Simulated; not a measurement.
Isoelectronic series with 8 electrons, all held in the configuration [He] 2s2 2p4, which need not be the ground one along the series. All-electron calculation, scalar-relativistic Kohn-Sham, r2SCAN, spin-polarised, spherical densities, finite nucleus; open shells are filled with parallel spins first (spin-orbit coupling, left out, can overturn this in heavy ions); meta-GGA in the generalised Kohn-Sham scheme; Fermi nuclear charge, rms radius of each element as measured or else 0.836 A^(1/3) + 0.57 fm. Program: a radial shooting solver on a logarithmic mesh with Libxc functionals. Total energies (hartree) and mean radii <r> (bohr):

ion     E (hartree)  2p down    2p up  2s down
O         -75.09032    1.354    1.213    1.166
Al5+     -230.70118   0.5462   0.5337   0.5888
Ar10+    -474.89043   0.3505   0.3458   0.3930
V15+     -808.52089   0.2583   0.2559   0.2945
Ni20+   -1232.88289   0.2044   0.2029   0.2349
As25+   -1749.65731   0.1689   0.1679   0.1949
Sr30+   -2360.94393   0.1438   0.1431   0.1662
Tc35+   -3069.29602   0.1250   0.1244   0.1444
Cd40+   -3877.77965   0.1104   0.1099   0.1273
I45+    -4790.04738  0.09866  0.09832   0.1135
Ce50+    -5810.4223  0.08908  0.08880   0.1021
Eu55+    -6943.9895  0.08107  0.08084  0.09248
Er60+    -8196.8341  0.07426  0.07407  0.08422
Ta65+    -9576.1510  0.06841  0.06825  0.07702
Pt70+   -11090.5381  0.06331  0.06317  0.07068
Bi75+   -12750.2825  0.05882  0.05870  0.06503
Ra80+   -14567.5962  0.05484  0.05473  0.05993
Np85+   -16558.5431  0.05127  0.05118  0.05528
Cf90+   -18741.3199  0.04806  0.04798  0.05101
Lr95+   -21139.7764  0.04515  0.04508  0.04705
Hs100+  -23785.4622  0.04249  0.04243  0.04334

Cost: 21 timed runs behind this took 0.05 to 0.1 s of wall time each (median 0.06 s), on one thread (processor not recorded).
